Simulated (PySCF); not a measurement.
Compound: InMe2(nacnacH), C5H11InN2.
SMILES: `[CH3][In]1([CH3])[NH]C=CC=[NH]->1`

The closed-shell ground state was solved at several levels (PySCF, density fitting, gas phase). Isolated species at its PBE0-D3(BJ)/def2-SVP geometry (one conformer only). Atoms past krypton carry effective core potentials; spin–orbit coupling is left out.

| level | basis functions | HOMO (eV) | LUMO (eV) | gap (eV) | dipole (D) |
| --- | --- | --- | --- | --- | --- |
| PBE0/def2-SVPD | 260 | -5.84 | -1.05 | 4.79 | 1.37 |
| PBE0/pcSseg-1 (def2-TZVP on In) | 224 | -5.76 | -0.90 | 4.86 | 1.39 |

Problem. Estimate the row for KT2/pcSseg-1 (def2-TZVP on In), a basis of 224 functions; the other rows only guide the guess.

Solution. HOMO -4.82 eV, LUMO -1.75 eV, gap 3.07 eV, dipole 1.25 D.

Problem. Over all these levels, which gives the widest orbital gap and which the narrowest?

Solution. PBE0/pcSseg-1 (def2-TZVP on In) (global hybrid, 25 % exact exchange) has the widest, 4.86 eV, and KT2/pcSseg-1 (def2-TZVP on In) (GGA) the narrowest, 3.07 eV. The two share the basis. From the narrowest to the widest the HOMO moves by -0.94 eV and the LUMO by +0.85 eV.

Problem. How far do the dipole and the HOMO energy spread over the levels?

Solution. The dipole runs from 1.25 to 1.39 D (mean 1.33 D) and the HOMO from -5.84 to -4.82 eV.

Wall time of the runs with 19 atoms in the input: PBE0/pcSseg-1 In:def2-TZVP NMR shielding, 67 s; KT2/pcSseg-1 In:def2-TZVP NMR shielding, 76 s; TDDFT PBE0/def2-SVPD, 1.7 min. They ran on one thread of Arm Neoverse V1. This isn't a like-for-like benchmark. The hosts were shared with other jobs, which can slow a run.
